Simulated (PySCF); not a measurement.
## Correlation energy of Es²⁺ (einsteinium, charge +2)

[Rn] 5f10 7s1, one real determinant (an excited configuration). Computed with PySCF 2.14 in cc-pVDZ-X2C (9s8p6d4f1g, 100 functions), with the spin-free X2C one-electron Hamiltonian (Gaussian nucleus). Frozen: [Xe] 4f14 5d10; 19 electrons correlated.

MP2 pair energies summed by pair of shells (mhartree):

```csv
pair,energy,share (%)
5f-6p,-232.33,35.6
5f-5f,-222.59,34.1
6p-6p,-97.46,14.9
5f-6s,-38.19,5.8
6s-6p,-22.67,3.5
6p-7s,-20.81,3.2
5f-7s,-14.65,2.2
6s-6s,-3.83,0.6
6s-7s,-0.93,0.1
```

Total MP2 correlation energy: -653.47 mhartree.

Same-spin part -257.35 and opposite-spin part -396.12 mhartree; SCS-MP2 scales them by 1/3 and 6/5 to -561.12 mhartree.

The reference is one real determinant that mixes LS terms of this configuration.
